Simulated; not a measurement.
Reactions of `CCOBS`.

Isolated molecules relaxed with PBE0-D4/def2-TZVP; ΔE leaves out vibrations. CCSD(T)/CBS adds triple-zeta CCSD(T) − MP2 to the extrapolated MP2 energy (def2 sets, frozen cores). This one scheme is used for every species. Functionals use def2-TZVPP. def2 core potentials past Kr. For Ga, Ge, In outer-core shells are correlated without core-valence functions, which leaves a few kJ/mol of doubt a bond. Scalar relativity is left out up to krypton. One conformer a species, not always the lowest.

```csv
reaction,CCSD(T)/CBS(def2) (kJ/mol)
`CCOBS` + CH₃OH → `CCOC` + `OBS`,?
`CCOBS` + `OB(O)CF` → `OB(O)BS` + `CCOCF`,153
`CCOBS` + `[NH2][GeH3]` → `C[NH][GeH3]` + `COBS`,?
`CCOBS` + `C#CO` → `OBS` + `C#COCC`,-10
`CCOBS` + `O=CBCl` → `SBBCl` + `CCOC=O`,78
`CCOBS` + `[OH][Ga]([F])[F]` → `C[O][Ga]([F])[F]` + `COBS`,76
`CCOBS` + `N=C(O)F` → `CCOBF` + `N=C(O)S`,-84
`CCOBS` + `[OH][In]([SH])[Cl]` → `CCOBO` + `[SH][In]([SH])[Cl]`,?
`CCOBS` + `C[SiH2]C(O)F` → `C[SiH2]BS` + `CCOC(O)F`,130
`CCOBS` + `CSB(F)F` → `CSBS` + `CCOB(F)F`,-23
```

Fill in the missing values. (Estimate.)

Computed: `CCOBS` + CH₃OH → `CCOC` + `OBS`: -9.8 kJ/mol; `CCOBS` + `[NH2][GeH3]` → `C[NH][GeH3]` + `COBS`: +54.4 kJ/mol; `CCOBS` + `[OH][In]([SH])[Cl]` → `CCOBO` + `[SH][In]([SH])[Cl]`: -122.1 kJ/mol.

Largest T1 diagnostic: 0.016, for `O=CBCl`.

Wall-clock times of runs on species here: PBE0-D4/def2-TZVP vibrational analysis (22 runs), 10 s to 5.2 min each. They ran on 2 to 4 threads of various AMD EPYC, Arm Neoverse and Intel Xeon processors (where recorded), plus one NVIDIA H100 GPU for one of the runs. Some shared hosts and GPUs; development build.
